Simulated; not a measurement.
One change: `[CH3][GeH2][O]C=O` becomes `C=COC=O`.

PBE0-D4/def2-TZVP geometries, multiplicity 1. Each molecule was computed in one conformer, which needn't be the lowest.

Scalar relativity is left out up to krypton.

```
                                      property  `[CH3][GeH2][O]C=O`
             LUMO energy (PBE/def2-TZVPP) / eV                -1.06
         HOMO–LUMO gap (B3LYP/def2-TZVPP) / eV                 7.72
size of the dipole moment (PBE/def2-TZVPP) / D                 1.84
            LUMO energy (PBE0/def2-TZVPP) / eV                 0.09
            HOMO energy (PBE0/def2-TZVPP) / eV                -8.19
       HOMO–LUMO gap (ωB97M-V/def2-TZVPP) / eV                12.79
```

Problem. Give the same properties after the change, and the shifts. (Best estimate.)

Solution. The program gave:
```
                                      property  `C=COC=O`  shift
             LUMO energy (PBE/def2-TZVPP) / eV      -1.81  -0.75
         HOMO–LUMO gap (B3LYP/def2-TZVPP) / eV       6.46  -1.26
size of the dipole moment (PBE/def2-TZVPP) / D       1.67  -0.17
            LUMO energy (PBE0/def2-TZVPP) / eV      -0.69  -0.78
            HOMO energy (PBE0/def2-TZVPP) / eV      -7.64   0.55
       HOMO–LUMO gap (ωB97M-V/def2-TZVPP) / eV      11.44  -1.35
```

With PBE0 the HOMO rises by 0.55 eV and the LUMO falls by 0.78 eV, so the gap narrows by about 1.33 eV. PBE moves the HOMO by 0.03 eV and ωB97M-V by 0.75 eV. The zero-point energy changes by -25.6 kJ/mol with -6 modes. Dipoles are sizes alone; their direction can turn.

B3LYP here is the variant with VWN-RPA as its local correlation; programs differ in this.

Positive LUMOs are unbound, so they and the gaps depend on the basis.

Wall-clock times of runs on species here (9 to 11 atoms): PBE0-D4/def2-TZVPP single point (2 runs), 3 to 3.9 s each; B97M-V/def2-TZVPP single point (2 runs), 11 to 12 s each; wB97M-V/def2-TZVPP single point (2 runs), 12 to 14 s each; PBE0-D4/def2-TZVP relaxation (2 runs), 28 to 60 s each; PBE0-D4/def2-TZVP vibrational analysis (2 runs), 2.3 to 3.5 min each. They ran on 2 to 4 threads of Arm Neoverse V1. The hosts were shared, and the program was a development build.
